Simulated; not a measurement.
Program: an electronic-structure code. Geometries: PBE0-D4/def2-TZVP. ΔE: electronic, gas phase. CCSD(T)/CBS adds triple-zeta CCSD(T) − MP2 to the extrapolated MP2 energy (def2 sets, frozen cores). This one scheme is used for every species. Functionals use def2-TZVPP. B3LYP here is the variant with VWN-RPA as its local correlation; programs differ in this. HSE06 is defined as in plane-wave codes. Each species was taken in one conformer, which may not be the lowest.

Reaction (ligand exchange at the Si–O bond): `C[Si](O)(F)F` + H–F → `C[Si](F)(F)F` + H₂O

`C[Si](O)(F)F`:

```xyz
9

C     0.220   -1.120   -0.530
Si    0.010    0.614    0.022
O    -0.697    0.646    1.480
F     1.406    1.372    0.077
F    -0.856    1.446   -1.020
H     0.844   -1.672    0.175
H    -0.748   -1.620   -0.596
H     0.694   -1.154   -1.512
H    -0.874    1.487    1.903
```

H–F:

```xyz
2

F     0.003    0.378    0.263
H    -0.003   -0.378   -0.263
```

`C[Si](F)(F)F`:

```xyz
8

C     0.471    0.184   -0.851
Si   -0.399   -0.156    0.720
F    -1.509   -1.265    0.546
F     0.593   -0.663    1.840
F    -1.115    1.133    1.284
H     0.960   -0.719   -1.221
H    -0.233    0.532   -1.610
H     1.232    0.954   -0.708
```

H₂O:

```xyz
3

O     0.359   -0.107    0.106
H     0.112    0.633   -0.452
H    -0.471   -0.526    0.345
```

| level | ΔE (kJ/mol) | difference from CCSD(T)/CBS |
| --- | --- | --- |
| PBE-D4 | -36.5 | 2.0 |
| r2SCANh-D4 | -39.3 | -0.8 |
| r2SCAN0-D4 | -38.3 | 0.2 |
| HSE06-D4 | -35.8 | 2.7 |
| B2PLYP | -39.7 | -1.2 |
| revPBE | -39.9 | -1.4 |
| B3LYP | -41.1 | -2.6 |
| r2SCAN0 | -38.9 | -0.4 |
| HSE06 | -37.3 | 1.2 |
| CAM-B3LYP | -40.2 | -1.7 |
| LC-ωPBE | -37.5 | 1.0 |
| HF/def2-SVP | -34.8 | 3.7 |
| CCSD/def2-SVP | -34.6 | 3.9 |
| CCSD(T)/def2-TZVPP | -37.7 | 0.8 |
| HF/def2-QZVPP | -44.8 | -6.3 |
| SCS-MP2/def2-QZVPP | -39.5 | -1.0 |
| CCSD(T)/CBS | -38.5 | 0 |

Largest T1 diagnostic among the species: 0.011.

The D4 term adds +3.1 kJ/mol with B3LYP and +1.7 kJ/mol with PBE0; it sums over pairs of atoms, weighted by their polarisabilities, and B3LYP, whose exchange is more repulsive, gets the larger term. At CCSD(T), def2-SVP lies +4.2 kJ/mol from the extrapolated value and def2-TZVPP +0.8 kJ/mol. Leaving LDA and LC-ωPBE aside and taking each functional with its dispersion term where it has one, the values, not all of them listed here, spread over 8.1 kJ/mol, from B97M-V to revPBE-D4. LDA lies +4.9 kJ/mol from PBE without D4.

CCSD(T)/CBS has its own doubt, a few kJ/mol and more with outer-core shells, so smaller differences from it don't rank the levels.

Wall times of runs on species here (2 to 9 atoms): revPBE-D4/def2-TZVPP single point (4 runs), 0.15 to 1.4 s each on 2 to 4 threads; PBE0-D4/def2-TZVPP single point (4 runs), 0.15 to 2 s each on 2 to 4 threads; r2SCANh-D4/def2-TZVPP single point (4 runs), 0.4 to 2.8 s each on 2 to 4 threads; HSE06-D4/def2-TZVPP single point, 2.2 s on 2 threads; MP2/def2-QZVPP single point (2 runs), 12 to 13 s each on 2 to 4 threads; PBE0-D4/def2-TZVP vibrational analysis (4 runs), 0.8 to 72 s each on 2 to 4 threads. The processor was AMD EPYC 7B13 (where recorded). Some hosts were shared with other jobs. The program was a development build.
